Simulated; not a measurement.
`SB[SiH2][SeH]` + `COC[SiH2]O` → `CO[SiH2][SeH]` + `O[SiH2]CBS`  (redistribution)

Isolated molecules relaxed with PBE0-D4/def2-TZVP; ΔE leaves out vibrations. CBS: MP2 limit from def2 TZ/QZ plus the TZ coupled-cluster correction, frozen cores. Functionals use def2-TZVPP. B3LYP here is the variant with VWN-RPA as its local correlation; programs differ in this. For Se outer-core shells are correlated without core-valence functions, which leaves a few kJ/mol of doubt a bond. Scalar relativity is left out up to krypton. Each species was taken in one conformer, which may not be the lowest.

`SB[SiH2][SeH]`:

```xyz
9

S     0.160    0.286    2.038
B     0.851    0.550    0.440
Si   -0.230    0.012   -1.164
Se   -2.234   -0.957   -0.629
H     1.171    0.750    2.798
H     1.937    1.034    0.333
H     0.569   -0.881   -2.048
H    -0.619    1.210   -1.957
H    -1.606   -2.003    0.189
```

`COC[SiH2]O`:

Cartesian coordinates in Å:
```
C -1.596 -0.326 -0.727
O -0.886 -0.804 0.386
C 0.510 -0.922 0.139
Si 1.357 0.772 0.279
O 0.608 1.555 1.520
H -1.258 0.672 -1.038
H -1.493 -1.005 -1.584
H -2.647 -0.270 -0.443
H 0.903 -1.575 0.924
H 0.698 -1.426 -0.819
H 1.243 1.561 -0.979
H 2.800 0.605 0.589
H -0.239 1.164 1.753
```

`CO[SiH2][SeH]`:

Cartesian coordinates in Å:
```
C -0.594 -1.413 0.733
O -0.391 -0.020 0.638
Si 0.123 0.702 -0.741
Se 0.625 2.869 -0.335
H -1.470 -1.727 0.155
H 0.279 -1.974 0.378
H -0.763 -1.660 1.782
H 1.305 -0.035 -1.262
H -0.944 0.740 -1.775
H 1.832 2.519 0.427
```

`O[SiH2]CBS`:

Z-matrix (Å, degrees):
```
Si
C 1 1.882
O 1 1.648 2 112.4
H 1 1.482 2 109.7 3 -116.5
H 1 1.489 2 108.5 3 123.5
B 2 1.544 1 110.6 3 -60.7
H 2 1.095 1 105.0 3 59.8
H 2 1.096 1 105.7 3 175.2
H 3 0.958 1 118.1 2 64.5
S 6 1.787 2 119.9 1 -98.2
H 6 1.196 2 121.9 1 78.4
H 10 1.342 6 98.5 2 176.4
```

```csv
level,ΔE (kJ/mol),difference from CCSD(T)/CBS
PBE-D4,-195.3,22.7
r2SCAN-D4,-214.8,3.2
B3LYP-D4,-211.4,6.6
PBE,-197.6,20.4
r2SCAN,-215.2,2.8
PBE0,-207.7,10.3
B3LYP,-215.2,2.8
HF/def2-TZVPP,-234.2,-16.2
MP2/def2-TZVPP,-229.8,-11.8
SCS-MP2/def2-TZVPP,-225.6,-7.6
CCSD/def2-TZVPP,-219.1,-1.1
CCSD(T)/def2-TZVPP,-215.5,2.5
MP2/def2-QZVPP,-232.0,-14.0
SCS-MP2/def2-QZVPP,-228.0,-10.0
HF/CBS(def2),-236.8,-18.8
MP2/CBS(def2),-232.3,-14.3
CCSD(T)/CBS,-218.0,0
```

Largest T1 diagnostic among the species: 0.013.

From PBE to PBE0 (25 % exact exchange), in def2-TZVPP and without D4, ΔE moves by −10.1 kJ/mol. In def2-TZVPP, CCSD(T) changes the Hartree–Fock value by +18.7 kJ/mol (the triples alone add +3.6 kJ/mol) and MP2 changes it by +4.4 kJ/mol. The D4 term adds +3.8 kJ/mol with B3LYP and +1.9 kJ/mol with PBE0; it sums over pairs of atoms, weighted by their polarisabilities, and B3LYP, whose exchange is more repulsive, gets the larger term.

CCSD(T)/CBS has its own doubt, a few kJ/mol and more with outer-core shells, so smaller differences from it don't rank the levels.

Wall-clock times of runs on species here (9 to 13 atoms): PBE-D4/def2-TZVPP single point (4 runs), 1.1 to 2.5 s each; PBE0-D4/def2-TZVPP single point (4 runs), 1.4 to 3 s each; B3LYP-D4/def2-TZVPP single point (4 runs), 2.1 to 4.5 s each; MP2/def2-QZVPP single point (4 runs), 9 to 23 s each; CCSD(T)/def2-TZVPP single point (4 runs), 54 s to 3.3 min each; PBE0-D4/def2-TZVP vibrational analysis (3 runs), 1.9 to 2.7 min each. They ran on 4 threads of various AMD EPYC, Arm Neoverse and Intel Xeon processors. The hosts were shared, and the program was a development build.
